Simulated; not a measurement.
Task: Name a neutral molecule of C, O, Si and H with size of the dipole moment (PBE/def2-TZVPP) between 0.65 and 0.95 D and HOMO–LUMO gap (B3LYP/def2-TZVPP) between 5.90 and 6.20 eV (PBE0-D4/def2-TZVP geometry).

Result: `C=CO[SiH2][SiH3]` (0.82 D, 6.10 eV); `[SiH3]OC1=CC1` (0.79 D, 6.19 eV). Other molecules can fit too; these were computed, each in one conformer that needn't be the lowest.

B3LYP here is the variant with VWN-RPA as its local correlation; programs differ in this.

Wall time of a run on species here: PBE0-D4/def2-TZVP vibrational analysis, 3.8 min. It ran on 4 threads of Arm Neoverse V1. Shared host; development build.
